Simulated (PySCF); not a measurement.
A mixed set of molecules. Computed with TDDFT CAM-B3LYP/def2-SVPD, vertical, gas phase, core orbitals frozen in the response (PySCF). Geometries: PBE0-D3(BJ)/def2-SVP; one conformer of each isolated species. Triplets are in the Tamm–Dancoff approximation. Atoms past krypton carry core potentials; spin–orbit coupling is left out.

Problem. Rank by computed lowest singlet excitation energy, highest first.
A. `[H]/N=C\[SiH]([SiH3])[SiH3]`
B. `CC(=S)[SiH2][CH2][GeH3]`
C. `C(F)[Si@@H]1CCCO1`
D. `[H][Al]([H])[O]CC`
E. `[SiH3][Cu]<-[n]1ccccc1`
F. `[H][In]([H])([H])<-[Te](C)C`

Solution. C (6.97 eV), D (5.71 eV), F (4.45 eV), A (4.30 eV), E (3.63 eV), B (2.16 eV).

```
                     SMILES  S1 (eV)  T1 (eV)  first f ≥ 0.01 (nm)  gap (eV)  HOMO (eV)  α (au)    S1 mainly
            FC[Si@@H]1CCCO1     6.97     6.58                  158     10.40      -9.26    74.3  H→L+1 (44%)
          [H][Al]([H])[O]CC     5.71     5.31                  187      9.30      -9.38    57.8    H→L (89%)
[H][In]([H])([H])<-[Te](C)C     4.45     4.00                  221      7.91      -8.16   113.4    H→L (93%)
[H]/N=C\[SiH]([SiH3])[SiH3]     4.30     3.51                  197      8.52      -8.61   111.5    H→L (92%)
     [SiH3][Cu]<-[n]1ccccc1     3.63     3.52                  262      5.91      -7.01   125.5    H→L (90%)
    CC(=S)[SiH2][CH2][GeH3]     2.16     1.66                  226      6.36      -7.69   115.5    H→L (99%)
```

H and L stand for HOMO and LUMO.

- `FC[Si@@H]1CCCO1`: Löwdin shares by element: HOMO oxygen 39%, carbon 22% or more, silicon 11% (atoms not listed hold the other 28%); LUMO carbon 23% or more, silicon 17%, oxygen 10% (atoms not listed hold the other 50%).
- `[H][Al]([H])[O]CC`: Löwdin shares by element: HOMO oxygen 40%, aluminium 16%, hydrogen 14% or more, carbon 11% or more (atoms not listed hold the other 19%); LUMO aluminium 60%, hydrogen 22% or more, oxygen 16%.
- `[H][In]([H])([H])<-[Te](C)C`: Löwdin shares by element: HOMO tellurium 62%, indium 14%, carbon 13%; LUMO tellurium 62%, carbon 22%, indium 5%.
- `[H]/N=C\[SiH]([SiH3])[SiH3]`: Löwdin shares by element: HOMO nitrogen 47%, carbon 18%, silicon 12% or more, hydrogen 7% or more (atoms not listed hold the other 16%); LUMO nitrogen 30%, carbon 28%, silicon 19% or more (atoms not listed hold the other 22%).
- `[SiH3][Cu]<-[n]1ccccc1`: for S1 the Löwdin share of copper is 36% in HOMO and at most 12% in LUMO.
- `CC(=S)[SiH2][CH2][GeH3]`: S1 has the pattern of n→π* at C=S.


Run times: 6 timed runs behind this (TDDFT CAM-B3LYP/def2-SVPD; inputs of 11 to 16 atoms) took 14 s to 6.3 min of wall time each (median 3.2 min), on one thread of various AMD EPYC and Arm Neoverse processors. The hosts were shared with other jobs.
